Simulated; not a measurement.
Reactions of CH$_{4}$F$_{2}$GeOSe, SMILES `C[O][Ge]([F])([F])[SeH]`.

Isolated molecules relaxed with PBE0-D4/def2-TZVP; ΔE leaves out vibrations. CCSD(T)/CBS is the MP2 limit (def2-TZVPP, def2-QZVPP) plus CCSD(T) − MP2 in def2-TZVPP, frozen cores. This one scheme is used for every species, atoms too. DFT in def2-TZVPP. No spin–orbit coupling; open shells (•) take unrestricted orbitals. Spin–orbit coupling would lower the free atoms: a little for C, F, O; clearly for Ge, Se. Bonds to Ga, Ge, Se are less sure, by a few kJ/mol each and by 10 to 20 or more in all where they break to atoms, as the def2 sets lack core-valence functions. Scalar relativity is left out up to krypton. Each species was taken in one conformer, which may not be the lowest.

```
                                                                            reaction  PBE-D4 (kJ/mol)
                `C[O][Ge]([F])([F])[SeH]` + CH₃NH₂ → `NC[SeH]` + `C[O][GeH]([F])[F]`              100
 `C[O][Ge]([F])([F])[SeH]` + `[NH2][GaH2]` → `[NH2][GaH][SeH]` + `C[O][GeH]([F])[F]`              -45
                `C[O][Ge]([F])([F])[SeH]` + `C#C` → `C#[C][Ge]([F])([F])[O]C` + H₂Se               50
                        `C[O][Ge]([F])([F])[SeH]` + H₂ → `C[O][GeH]([F])[SeH]` + H–F               45
                    `C[O][Ge]([F])([F])[SeH]` + H–F → `C[O][Ge]([F])([F])[F]` + H₂Se               14
                 `C[O][Ge]([F])([F])[SeH]` + HCl → `[F][Ge]([F])([Cl])[SeH]` + CH₃OH              -31
`C[O][Ge]([F])([F])[SeH]` + `[SiH3][SeH]` → `[SeH][SiH2][SeH]` + `C[O][GeH]([F])[F]`              -11
                 `C[O][Ge]([F])([F])[SeH]` + CH₃OH → `C[O][Ge]([F])([F])[O]C` + H₂Se               35
                         `C[O][Ge]([F])([F])[SeH]` + H₂ → `C[O][GeH]([F])[F]` + H₂Se               42
                       `C[O][Ge]([F])([F])[SeH]` → C• + 2 F• + Ge• + 4 H• + O• + Se•             3645
```

Give the CCSD(T)/CBS values in the same order. (Estimate.)

The calculation gave: 99, -54, 42, 44, 9, -21, -13, 23, 36, 3591 kJ/mol.

Largest T1 diagnostic: 0.014, for `[NH2][GaH2]`.

Wall times of runs on species here (2 to 13 atoms): PBE-D4/def2-TZVPP single point (19 runs), 0.1 to 17 s each on 2 to 4 threads, plus one NVIDIA H100 GPU for 3 of the runs; CCSD(T)/def2-QZVPP single point (7 runs), 0.15 to 87 s each on 2 to 4 threads; MP2/def2-QZVPP single point (12 runs), 4.3 s to 1.8 min each on 2 to 4 threads, plus one NVIDIA H100 GPU for 5 of the runs; PBE0-D4/def2-TZVP vibrational analysis (16 runs), 0.15 s to 3.4 min each on 2 to 4 threads, plus one NVIDIA H100 GPU for 2 of the runs. They ran on various AMD EPYC and Arm Neoverse processors (where recorded). Some hosts and some GPUs were shared with other jobs. The program was a development build.
